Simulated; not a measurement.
Species: neutral arsenic. Configuration: [Ar] 3d10 4s2 4p3 (the NIST ground configuration).

Calculated with a radial shooting solver on a logarithmic mesh with Libxc functionals: Dirac Kohn-Sham, PBE, spin-unpolarised, spherical densities, point nucleus; open shells are shared between the two j in proportion to 2j + 1.

Energy parts (eV):
total: -61522.985
kinetic: 62910.913
electron-nucleus: -148507.470
Hartree: 26351.032
exchange-correlation: -2277.460

Orbitals (lengths in bohr, moments of r in powers of bohr; <r^-3> diverges for s and p1/2; r(90%) holds 90 % of the orbital's charge):
orbital  occ.  eigenvalue (eV)      <r>       <r^4>  <r^-3>  r(90%)
1s1/2       2        -11715.83  0.04550  0.00001999       -  0.0813
2s1/2       2        -1486.115   0.2025    0.004068       -   0.314
2p1/2       2        -1327.703   0.1747    0.002836       -   0.286
2p3/2       4        -1291.140   0.1784    0.003041    1064   0.291
3s1/2       2        -190.2369   0.5981      0.2733       -   0.893
3p1/2       2        -137.0231   0.6100      0.3301       -   0.936
3p3/2       4        -132.0004   0.6206      0.3536   147.4   0.952
3d3/2       4         -41.0681   0.6755      0.7862   17.27    1.13
3d5/2       6         -40.3396   0.6803      0.8099   16.75    1.14
4s1/2       2         -14.4907    1.940       31.39       -    2.92
4p1/2       1          -5.3789    2.519       107.7       -    3.95
4p3/2       2          -5.1062    2.573       117.8   8.012    4.04

The highest occupied level is 4p3/2 at -5.106 eV. Summed over all electrons, <r^2> = 41.64 bohr^2, which gives a Langevin (diamagnetic) susceptibility term of -33 x 10^-6 cm^3/mol. The density falls to 0.001 e/bohr^3 at r = 4.39 bohr. For comparison, the ionisation energy in NIST's Atomic Spectra Database is 9.789 eV (measured). In exact Kohn-Sham theory the highest level is minus the ionisation energy, but local and semilocal functionals leave it too shallow, through self-interaction and a potential that decays too fast; potentials with the right tail come closer.

Beside tabulated values, note that spin-unpolarised runs miss the spin-polarisation part of the exchange energy of open shells.

Cost: the run behind this took 0.15 s of wall time on one thread (processor not recorded).
